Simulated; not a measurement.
phosphorus atom (P), quartet.

The input:
Input:
```yaml
crystal:
  periodic: [false, false, false]
  atoms:
    - {symbol: P, position_ang: [0.00000000, 0.00000000, 0.00000000]}
basis:
  gaussian:
    orbitals: cc-pVDZ
hamiltonian:
  xc: hse06
magnetization: {spin_polarized: true, initial_magnetization: 3}
```

Task: Give the <S^2> at the level HSE06/cc-pVDZ.

Result: 3.750

Task: Give the total energy at the level HSE06/cc-pVDZ.

Result: -341.1254 Eh

Task: Predict the number of basis functions from HSE06/cc-pVDZ.

Result: 18
